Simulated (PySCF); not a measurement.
Here is a job for PySCF.
```python
from pyscf import gto, scf, dft

mol = gto.Mole()
mol.atom = '''
    F    -2.40230554   -1.06551569    0.08560213
    As    0.13359581   -0.30753965    0.03210749
    F     1.89596431    0.70904560   -0.05430292
    F    -0.56871808    1.30919791   -0.13668175
'''
mol.basis = 'cc-pvdz'
mol.charge = -1
mol.spin = 1
mol.verbose = 4
mol.build()

mf = dft.UKS(mol)
mf.xc = 'camb3lyp'
mf.kernel()
mf.analyze()
```

### Question
What is the computed <S^2> (CAMB3LYP/cc-pVDZ in PySCF)?

### Answer
0.753

### Question
Give the total energy at the level CAMB3LYP/cc-pVDZ.

### Answer
-2535.446956 Ha

### Question
What is the computed nuclear repulsion energy (CAMB3LYP/cc-pVDZ)?

### Answer
265.6529 Eh

### Question
Estimate the HOMO energy that CAMB3LYP/cc-pVDZ returns for this input.

### Answer
-2.25 eV

### Question
Estimate the number of basis functions that CAMB3LYP/cc-pVDZ returns for this input.

### Answer
69

These values belong to the state on which the SCF converged, which isn't shown to be the lowest.

### Question
Roughly what does it cost on one core?

### Answer
roughly 22 core-seconds.
